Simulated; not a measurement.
Results of a calculation; reference values are marked as such.
The mendelevium ion Md+ inside a hard spherical wall (all orbitals vanish at R), configuration held at [Rn] 5f13 7s1 and not refilled when levels cross. Code: a radial shooting solver on a logarithmic mesh with Libxc functionals. Model: scalar-relativistic Kohn-Sham, PBE, spin-polarised, spherical densities, finite nucleus; open shells are filled with parallel spins first (spin-orbit coupling, left out, can overturn this in heavy ions); Fermi nuclear charge, rms radius 5.89 fm (estimated from 0.836 A^(1/3) + 0.57 fm). Eigenvalues in eV for spin up, with the zero of energy where the potential of the charges vanishes at infinity; a dash marks a level that is unbound or too diffuse for the functional's potential to be trusted. A positive occupied level is held by the wall or, in an anion where self-interaction has pushed it up, behind a barrier. The pressure on the wall is -dE/dV.

R (bohr)  E (hartree)  kinetic (hartree)    e(6s)    e(6p)    e(5f)    e(7s)  e(6d, empty)  e(7p, empty)  pressure (GPa)
free      -35608.1747          43749.651  -68.896  -32.443  -12.617  -10.006        -6.420        -5.414               0
15        -35608.1747          43749.651  -68.896  -32.443  -12.617  -10.006        -6.420        -5.413        < 0.0001
10        -35608.1745          43749.653  -68.886  -32.433  -12.607   -9.996        -6.405        -5.319         0.00440
4         -35607.8366          43751.500  -65.506  -29.329   -9.098   -1.052        -0.721        12.630            73.1
2.5       -35603.1352          43773.630  -47.257   -8.793   11.785   63.273        32.726        102.10            4130
2         -35591.7295          43820.822  -18.826   28.162   41.547   165.45        86.279        227.06           24600
1.5       -35540.6170          44012.500   84.398   163.61   125.69   479.31        261.86        587.65          221000

Run times: 7 timed runs behind this took 0.38 to 0.5 s of wall time each (median 0.43 s), on one thread (processor not recorded).
